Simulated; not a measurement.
The numbers below are computed, except where a source is named.
B II, 4 electrons, occupied as [He] 2s2.

Code: a radial shooting solver on a logarithmic mesh with Libxc functionals. Model: non-relativistic Kohn-Sham, PBE, spin-polarised, spherical densities, point nucleus.

Energy parts (hartree):
total: -24.29343
kinetic: 24.21392
electron-nucleus: -54.58113
Hartree: 9.61586
exchange-correlation: -3.54209

Orbitals (lengths in bohr, moments of r in powers of bohr; <r^-3> diverges for s and p1/2):
orbital  occ.  eigenvalue (hartree)  <r^-3>
1s          2              -7.11371       -
2s          2              -0.71681       -

The highest occupied level is 2s at -19.505 eV. Summed over all electrons, <r^2> = 7.801 bohr^2, which gives a Langevin (diamagnetic) susceptibility term of -6.18 x 10^-6 cm^3/mol. Virial ratio -V/T = 2.00328. The electron density at the nucleus is 73.2 e/bohr^3.

Timing: the run behind this took 0.14 s of wall time on one thread (processor not recorded).
